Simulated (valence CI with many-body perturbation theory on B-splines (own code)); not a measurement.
Level structure of At⁵⁴⁺

Level of theory: valence CI with perturbative core correlation (CI+MBPT): three valence electrons over a frozen Dirac-Fock core [Ar] 3d10, radial functions for each j: 11 s, 11 p, 9 d, 7 f, 5 g, 2 h, 1 i, with the one-electron correlation potential Σ1 (screened to all orders), the two-electron term Σ2, the three-electron term Σ3, Breit, model QED; selected single and double excitations, second order for the rest (own B-spline code, finite nucleus).

The last digits are not significant, and no measured levels were compared; by estimate large intervals hold to a few tenths of a per cent, small ones and those within an open d or f shell to about a per cent.

Levels 46 to 71 of 71, with energies above the lowest level, (4s^2 4p1/2) J=1/2. "Leading %" is the weight of the configuration and term that name the level; weights of strongly mixed levels are sums over their largest components and can fall short. In the jj column 3d3/2^4 stands for four electrons in 3d with j = 3/2. Lifetimes count E1, E2, E3, M1 and M2 decay at the calculated energies, and are blank where another channel may lead or the interval is too uncertain; long ones can be off by a factor of two.

```tsv
No.	Configuration	Term	J	E (eV)	Leading %	Lifetime	g	Leading jj
46	4s 4p 4d	2P°	1/2	789.67	85	1.02 ps	0.711	4s 4p3/2 4d5/2 (95 %)
47	4s 4p 4f	2G	9/2	790.45	37	3.77 ps	1.188	4s 4p1/2 4f7/2 (98 %)
48	4s 4p 4f	2G	7/2	793.20	42	3.09 ps	1.068	4s 4p1/2 4f7/2 (97 %)
49	4s 4p 4d	2P°	3/2	794.39	75	401 fs	1.306	4s 4p3/2 4d5/2 (98 %)
50	4s 4p 4f	2D	5/2	794.74	39	2.30 ps	1.056	4s 4p1/2 4f7/2 (93 %)
51	4s 4p 4d	2D°	5/2	798.48	61	345 fs	1.109	4s 4p3/2 4d5/2 (95 %)
52	4p2 4d	2F	5/2	848.14	51	865 fs	0.947	4p1/2 4p3/2 4d3/2 (96 %)
53	4p2 4d	4F	3/2	850.75	41	622 fs	0.908	4p1/2 4p3/2 4d3/2 (99 %)
54	4p2 4d	4D	1/2	851.13	81	644 fs	0.165	4p1/2 4p3/2 4d3/2 (99 %)
55	4p2 4d	2G	7/2	857.32	48	628 fs	1.034	4p1/2 4p3/2 4d3/2 (92 %)
56	4p2 4d	2D	3/2	871.00	41	235 fs	1.154	4p1/2 4p3/2 4d3/2 (95 %)
57	4p2 4d	2D	5/2	873.27	34	243 fs	1.175	4p1/2 4p3/2 4d3/2 (89 %)
58	4p2 4d	2P	1/2	873.44	36	258 fs	1.730	4p1/2 4p3/2 4d3/2 (95 %)
59	4p3	2P°	3/2	887.23	50	217 fs	1.296	4p3/2^3 (96 %)
60	4p2 4d	4D	7/2	893.28	48	669 fs	1.305	4p1/2 4p3/2 4d5/2 (99 %)
61	4p2 4d	2G	9/2	897.31	61	1.06 ps	1.180	4p1/2 4p3/2 4d5/2 (95 %)
62	4p2 4d	2P	3/2	900.86	49	602 fs	1.353	4p1/2 4p3/2 4d5/2 (96 %)
63	4p2 4d	2D	5/2	902.46	39	662 fs	1.122	4p1/2 4p3/2 4d5/2 (94 %)
64	4p2 4f	2F°	5/2	912.20	40	1.53 ps	0.846	4p1/2^2 4f5/2 (99 %)
65	4p2 4d	2F	7/2	914.44	57	557 fs	1.112	4p1/2 4p3/2 4d5/2 (90 %)
66	4p2 4d	4P	5/2	915.24	36	413 fs	1.248	4p1/2 4p3/2 4d5/2 (92 %)
67	4p2 4d	2D	3/2	918.40	58	564 fs	0.907	4p1/2 4p3/2 4d5/2 (92 %)
68	4p2 4d	2P	1/2	919.13	55	621 fs	1.184	4p1/2 4p3/2 4d5/2 (95 %)
69	4s 4d2	4F	3/2	923.60	75	203 fs	0.509	4s 4d3/2^2 (92 %)
70	4p2 4f	2F°	7/2	926.83	35	2.34 ps	1.138	4p1/2^2 4f7/2 (99 %)
71	4s 4d2	4F	5/2	930.56	50	186 fs	1.064	4s 4d3/2^2 (89 %)
```

Timing: the run behind this took 1.8 min of wall time on one thread of Intel Xeon Platinum 8488C (Sapphire Rapids). The host was shared with other jobs, which can slow a run.
